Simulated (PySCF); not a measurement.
C9H8OS, SMILES c1coc(-c2c(ccs2)C)c1 (GFN2-xTB optimised geometry):

```
19

C     -1.578    -2.189     0.000
C     -0.124    -1.854     0.000
C      0.904    -2.825     0.000
C      2.152    -2.293     0.000
S      2.121    -0.574     0.000
C      0.381    -0.574     0.000
C     -0.318     0.677     0.000
C      0.171     1.962     0.006
C     -0.955     2.813     0.003
C     -2.043     1.995    -0.006
O     -1.671     0.704    -0.007
H     -1.714    -3.267     0.007
H     -2.066    -1.775    -0.881
H     -2.068    -1.764     0.875
H      0.712    -3.884    -0.001
H      3.096    -2.801     0.000
H      1.203     2.247     0.013
H     -0.954     3.884     0.006
H     -3.096     2.199    -0.011
```

Method: B3LYP/def2-SVP (PySCF).

Problem. What are the frontier orbital energies and the dipole moment?

Solution. HOMO-2 -7.52 eV, HOMO-1 -6.76 eV, HOMO -5.40 eV, LUMO -1.06 eV, LUMO+1 0.76 eV; dipole moment 0.31 D.

On the same geometry PBE/def2-SVP (PySCF) gives HOMO-2 -6.64 eV, HOMO-1 -5.93 eV, HOMO -4.73 eV, LUMO -1.68 eV, LUMO+1 -0.06 eV; dipole moment 0.41 D.

Meta-Löwdin charges at B3LYP/def2-SVP: C1 -0.29, C2 0.00, C3 -0.13, C4 -0.23, S5 0.25, C6 -0.13, C7 0.16, C8 -0.18, C9 -0.16, C10 0.04, O11 -0.24, H12 0.10, H13 0.11, H14 0.11, H15 0.11, H16 0.12, H17 0.12, H18 0.12, H19 0.12.
